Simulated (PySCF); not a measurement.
**Finite-field polarisability of S²⁺ (sulfur, charge +2)**

[Ne] 3s2 3p2, high-spin 3P determinant. Computed with PySCF 2.14 in aug-cc-pVDZ-DK (5s4p2d, 27 functions), with scalar relativity by spin-free X2C-1e. Frozen: [Ne]. Energy changes in a uniform field (μhartree):

| axis | F (au) | HF | MP2 | CCSD | CCSD(T) |
| --- | --- | --- | --- | --- | --- |
| x | 0.0051 | -99.853 | -95.059 | -93.563 | -93.637 |
| x | 0.0102 | -399.416 | -380.250 | -374.264 | -374.558 |
| y | 0.0052 | -99.473 | -95.500 | -93.649 | -93.684 |
| y | 0.0104 | -397.926 | -382.043 | -374.636 | -374.776 |

By symmetry the remaining axis equals y.

(1) Derive α along x at CCSD(T) from the two fields.

(2) And the mean polarisability at each level?

A double-zeta set is small for polarisabilities.

## Answers

(1) With ΔE = −αF²/2 − γF⁴/24, α = −(16 ΔE(F) − ΔE(2F))/(6F²) = 7.200 bohr³.

(2) The components xx, yy, zz at CCSD(T) are 7.200, 6.929, 6.929, the third axis being equal by symmetry to one of the two computed. Means: HF 7.464, MP2 7.145, CCSD 7.016, CCSD(T) 7.019 bohr³.
